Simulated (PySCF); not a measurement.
A homologous series of growing length: n-germane amino/cyano. All species are isolated molecules in the gas phase. One relaxed conformer stands for each flexible species; it need not be the lowest. Strings in code marks are SMILES. All members: neutral, multiplicity 1. Level: TPSSh-D3(BJ)/def2-TZVP // PBE0-D3(BJ)/def2-SVP (PySCF). Delta-SCF ions had no search for a lower state.  The removal energy is E(N − 1 electrons) − E(N electrons) at the parent's geometry; ε(HOMO) is measured against the vacuum level.

```tsv
species	−ε(HOMO) (eV)	vertical ionisation energy (Delta-SCF) (eV)
`N#[C][GeH2][GeH2][GeH2][GeH2][GeH2][NH2]`	6.75	8.62
`N#[C][GeH2][GeH2][GeH2][GeH2][NH2]`	6.82	withheld
`N#[C][GeH2][GeH2][GeH2][NH2]`	6.91	9.23
`N#[C][GeH2][GeH2][NH2]` (C–Ge–Ge–N torsion 171°, Ge–Ge–N–H torsion -70°)	7.01	9.51
`N#[C][GeH2][NH2]` (C–Ge–N–H torsion 64°)	7.26	10.16
```

Question: Fit vertical ionisation energy (Delta-SCF) = a + b·x to the 4 complete rows by least squares, with x = −ε(HOMO) in eV. Give a, b and the rms residual, and predict the withheld value.

Answer: Means of the 4 rows: x̄ = 6.9825, ȳ = 9.38 eV. Σ(x − x̄)² = 0.13707 and Σ(x − x̄)(y − ȳ) = 0.4076, so b = 2.974 and a = ȳ − b·x̄ = -11.386 eV. The rms residual is 0.058 eV. At x = 6.82 the line gives 8.90 eV. The run for `N#[C][GeH2][GeH2][GeH2][GeH2][NH2]` gave 8.90 eV, so the line is off by 0.00 eV, within twice the rms residual.

Codes: PySCF.
